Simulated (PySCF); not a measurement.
Gas-phase reaction: 2 Si(OH)₄ + C₂H₄ ⇌ 2 Si(OH)₃OCH₃

Energies from PySCF, thermal terms from the rigid-rotor harmonic-oscillator model, ideal gas at 1 bar. † marks an energy on the PBE0/def2-TZVP geometry and frequencies; other levels use their own. MP2 freezes the core. 6-31G* has spherical d functions here. All species are closed-shell singlets. B3LYP is the form with VWN-RPA correlation. Si(OH)₃OCH₃: computed as isolated molecules; such fragments, hydroxides, amides, oligomers or adducts are transient or little studied in the gas. MP2 isn't extrapolated to the basis-set limit.

MP2/def2-TZVPP† gives ΔH°(298 K) = 19 kJ.

Problem. What do PBE/def2-TZVP†, B3LYP/6-31G*, r2SCAN/def2-TZVP† give?

Solution. PBE/def2-TZVP†: 10 kJ; B3LYP/6-31G*: -38 kJ; r2SCAN/def2-TZVP†: 4 kJ. For scale, ΔH°(298 K) is 19 kJ at this level, 5 kJ at ωB97M-V/def2-TZVP†, and runs from -85 to 31 kJ over the 18 levels computed.
